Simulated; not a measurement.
Zn III, configuration [Ar] 3d8 4p2 (not the ground configuration). Calculated with a radial shooting solver on a logarithmic mesh with Libxc functionals: non-relativistic Kohn-Sham, PBEsol, spin-polarised, spherical densities, point nucleus; open shells are filled with parallel spins first.

Unscreened Slater integrals over Kohn-Sham orbitals (cm^-1). They are taken over the spin-up orbitals. Empty in this configuration: 4s.

\begin{tabular}{lr}
integral & value \\ \hline
F0(4p,4p) & 84119 \\
F2(4p,4p) & 44897 \\
F0(4p,3d) & 108010 \\
F2(4p,3d) & 23626 \\
G1(4p,3d) & 8898.0 \\
G3(4p,3d) & 7869.5 \\
F0(4p,3p) & 109010 \\
F2(4p,3p) & 21095 \\
G0(4p,3p) & 5322.2 \\
G2(4p,3p) & 6134.0 \\
F0(4p,3s) & 109210 \\
G1(4p,3s) & 5912.6 \\
F0(4p,4s) & 89866 \\
G1(4p,4s) & 60436 \\
F0(3d,3d) & 259240 \\
F2(3d,3d) & 121570 \\
F4(3d,3d) & 75954 \\
F0(3d,3p) & 269300 \\
F2(3d,3p) & 128220 \\
G1(3d,3p) & 157100 \\
G3(3d,3p) & 96219 \\
F0(3d,3s) & 272590 \\
G2(3d,3s) & 119120 \\
F0(3d,4s) & 122880 \\
G2(3d,4s) & 12286 \\
F0(3p,3p) & 282360 \\
F2(3p,3p) & 141360 \\
F0(3p,3s) & 285770 \\
G1(3p,3s) & 189060 \\
F0(3p,4s) & 124280 \\
G1(3p,4s) & 8286.3 \\
F0(3s,3s) & 289560 \\
F0(3s,4s) & 124590 \\
G0(3s,4s) & 6079.8 \\
F0(4s,4s) & 97312 \\
\end{tabular}

Derived for the open shells (J is the average intra-shell exchange parameter used in DFT+U). 3d: Racah B = F2/49 - 5 F4/441 = 1620 cm^-1, C = 35 F4/441 = 6028 cm^-1, C/B = 3.72, F4/F2 = 0.625, J = (F2 + F4)/14 = 14110 cm^-1. 4p: J = F2/5 = 8979 cm^-1; in LS coupling 1D lies 6 F2/25 = 10780 cm^-1 above 3P.

The run behind this took 0.18 s (wall time) on one thread (processor not recorded).
